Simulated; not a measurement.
Species: Os I. Configuration: [Xe] 4f14 5d6 6s2.

Method: Dirac Kohn-Sham, PBE, spin-unpolarised, spherical densities, point nucleus; open shells are shared between the two j in proportion to 2j + 1; speed of light set to 171.295 atomic units (1.25 times the physical value, a model run); computed with a radial shooting solver on a logarithmic mesh with Libxc functionals.

Energy parts (eV):
part                       energy
total                  -459522.10
kinetic                 495146.66
electron-nucleus      -1126961.96
Hartree                 181340.95
exchange-correlation     -9047.75

Orbitals (lengths in bohr, moments of r in powers of bohr; r(90%) holds 90 % of the orbital's charge):
orbital	occ.	eigenvalue (eV)	<r>	r(90%)	<r^4>
1s1/2	2	-71209.21	0.01857	0.0335	5.818e-07
2s1/2	2	-12151.73	0.07795	0.121	0.00008923
2p1/2	2	-11645.04	0.06499	0.107	0.00005450
2p3/2	4	-10741.27	0.07006	0.113	0.00006937
3s1/2	2	-2819.441	0.2008	0.294	0.003197
3p1/2	2	-2589.037	0.1909	0.286	0.002822
3p3/2	4	-2392.991	0.2002	0.299	0.003372
3d3/2	4	-1990.357	0.1750	0.272	0.002270
3d5/2	6	-1944.310	0.1780	0.276	0.002402
4s1/2	2	-588.5384	0.4471	0.641	0.07369
4p1/2	2	-491.4971	0.4518	0.656	0.08014
4p3/2	4	-445.7900	0.4725	0.686	0.09571
4d3/2	4	-279.6425	0.4856	0.726	0.1193
4d5/2	6	-270.4240	0.4927	0.737	0.1263
5s1/2	2	-84.2610	1.044	1.50	2.200
4f5/2	6	-56.8790	0.5480	0.893	0.2984
4f7/2	8	-55.0338	0.5531	0.901	0.3109
5p1/2	2	-54.6427	1.143	1.66	3.346
5p3/2	4	-47.5568	1.206	1.76	4.170
5d3/2	2.4	-7.2674	1.761	2.79	28.37
5d5/2	3.6	-6.5827	1.812	2.88	32.51
6s1/2	2	-5.6382	3.122	4.67	205.8
6p1/2	0	-1.5629	4.456	6.97	1033
6p3/2	0	-1.2474	4.834	7.57	1447

The highest occupied level is 6s1/2 at -5.638 eV. The density falls to 0.001 e/bohr^3 at r = 4.67 bohr.

Cost: the calculation behind this took 0.27 s on one thread (processor not recorded).
